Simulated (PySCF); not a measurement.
# Partial charges of `FC/C=C\CCC(F)(F)F`

C6H8F4.
Geometry (PBE0-D3(BJ)/def2-SVP, Å), atoms numbered from 1 in this order:
```xyz
18
C6H8F4 angstrom
F     -3.1584    0.3772    1.6700
C     -1.8390    0.2881    1.2946
C     -1.6595    0.8231   -0.0856
C     -0.8415    0.3523   -1.0318
C      0.0390   -0.8568   -0.9401
C      1.5312   -0.5502   -0.8043
C      1.9097    0.1309    0.4866
F      1.3931   -0.5061    1.5493
F      3.2369    0.1543    0.6434
F      1.4832    1.3957    0.5446
H     -1.5166   -0.7618    1.3851
H     -1.2378    0.8826    2.0072
H     -2.2396    1.7299   -0.2909
H     -0.7826    0.9097   -1.9742
H     -0.2634   -1.5028   -0.1025
H     -0.0864   -1.4566   -1.8565
H      2.1119   -1.4839   -0.8446
H      1.8895    0.0913   -1.6241
```

Density: PBE0/pcSseg-1 (PySCF); schemes: Mulliken, IAO, Hirshfeld and ESP-fitted. Geometry: PBE0-D3(BJ)/def2-SVP, one conformer, isolated molecule.

Task: Which atoms carry the lowest charge in the Mulliken, IAO, Hirshfeld and ESP-fitted schemes?

Result: The schemes don't all agree: Mulliken F1 (-0.340); IAO F1 (-0.325); Hirshfeld F1 (-0.127); ESP-fitted C4 (-0.455).

Task: At which atom do the 4 schemes differ most?

Result: At C7: from +0.261 (Hirshfeld) to +0.809 e (IAO), 0.548 e apart.

Task: Do the Mulliken, IAO, Hirshfeld and ESP-fitted schemes agree on where the charge is highest?

Result: All schemes agree: Mulliken C7 (+0.788); IAO C7 (+0.809); Hirshfeld C7 (+0.261); ESP-fitted C7 (+0.725).

Task: What partial charge does each atom carry?

Result: In e:

| atom | environment | Mulliken | IAO | Hirshfeld | ESP-fitted |
| --- | --- | --- | --- | --- | --- |
| F1 | alkyl fluorine | -0.340 | -0.325 | -0.127 | -0.248 |
| C2 | sp3 C–F carbon | +0.214 | +0.040 | +0.021 | +0.094 |
| C3 | alkene CH carbon | -0.222 | -0.159 | -0.055 | -0.086 |
| C4 | alkene CH carbon | -0.171 | -0.151 | -0.047 | -0.455 |
| C5 | allylic carbon | -0.217 | -0.262 | -0.068 | +0.250 |
| C6 | chain CH2 carbon | -0.301 | -0.302 | -0.090 | -0.441 |
| C7 | CF3 carbon | +0.788 | +0.809 | +0.261 | +0.725 |
| F8 | fluorine of a CF3 group | -0.279 | -0.292 | -0.084 | -0.234 |
| F9 | fluorine of a CF3 group | -0.267 | -0.283 | -0.095 | -0.235 |
| F10 | fluorine of a CF3 group | -0.264 | -0.282 | -0.089 | -0.219 |
| H11 | methylene hydrogen | +0.112 | +0.137 | +0.041 | +0.108 |
| H12 | methylene hydrogen | +0.126 | +0.150 | +0.043 | +0.085 |
| H13 | vinylic hydrogen | +0.122 | +0.156 | +0.049 | +0.141 |
| H14 | vinylic hydrogen | +0.109 | +0.144 | +0.045 | +0.192 |
| H15 | methylene hydrogen | +0.139 | +0.141 | +0.039 | +0.005 |
| H16 | methylene hydrogen | +0.147 | +0.154 | +0.052 | +0.038 |
| H17 | methylene hydrogen | +0.153 | +0.164 | +0.053 | +0.129 |
| H18 | methylene hydrogen | +0.150 | +0.160 | +0.052 | +0.152 |

Mean size of the charges over all atoms: Mulliken 0.229 e, IAO 0.228 e, ESP-fitted 0.213 e, Hirshfeld 0.073 e. Each set sums to the total charge, 0, to within 0.001 e. The Hirshfeld scheme weights the molecular density at each point by an atom's share of the summed free-atom densities.

Task: Sum the charges by element.

Result: 
```tsv
element	atoms	Mulliken	IAO	Hirshfeld	ESP-fitted
F	4	-1.151	-1.182	-0.394	-0.936
C	6	+0.092	-0.024	+0.022	+0.087
H	8	+1.059	+1.206	+0.373	+0.850
```

Task: How many electrons does the ESP-fitted scheme count on F9?

Result: Z − q = 9 − (-0.235) = 9.235.

The run behind these numbers computed NMR shieldings as well. On an Arm Neoverse N1 with one thread, no GPU, shared host with 64 logical CPUs at a one-minute load of 54, this took 65 s and 1.0 GiB of memory at its peak.
